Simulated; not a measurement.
Reaction: BNH2 (iminoborane, SMILES B=N) → BNH (SMILES B=[N], doublet) + H (doublet) (the H-N bond breaks)
Each species at its own B3LYP-D3(BJ)/def2-TZVP minimum.

Quantity: bond dissociation energy (electronic), in kcal/mol. Radicals and triplets start from unrestricted determinants; spin-orbit coupling is neglected. CBS(X,Y): correlation extrapolated as X^-3, Hartree-Fock from the larger set (Q,5: extrapolated as (X+1)exp(-9√X)). A bracket is a step between two methods taken in the basis named. Functionals run without relativity, which enters their misses. '+ core + X2C': CCSD(T) terms for core correlation (cc-pwCVTZ) and scalar relativity (cc-pVTZ-DK). For partners of very few electrons the exact lower level stands in for a higher one. The UHF reference of HBN (B=[N], doublet) is spin-contaminated (<S^2> up to 0.03 over the pure value in the sets run).

CCSD(T)/CBS(cc-pVQZ,cc-pV5Z) + [CCSDT(Q) - CCSD(T)]/cc-pVQZ + [CCSDTQ - CCSDT(Q)]/cc-pVDZ + core + X2C gives 137.3 kcal/mol.

Question: How far off this value is PBE/def2-TZVPD, in which direction, and how far these levels: r2SCAN/def2-TZVPD, B3LYP/def2-TZVPD, PBE0/def2-TZVPD, wB97M-V/def2-TZVPD, CCSD(T)/CBS(cc-pVQZ,cc-pV5Z) + core + X2C?

Answer: PBE gives 134.2 kcal/mol, 3.1 kcal/mol below it. Differences of the others: r2SCAN/def2-TZVPD -4.5; B3LYP/def2-TZVPD -3.4; PBE0/def2-TZVPD -4.0; wB97M-V/def2-TZVPD -2.2; CCSD(T)/CBS(cc-pVQZ,cc-pV5Z) + core + X2C 0.4 kcal/mol.
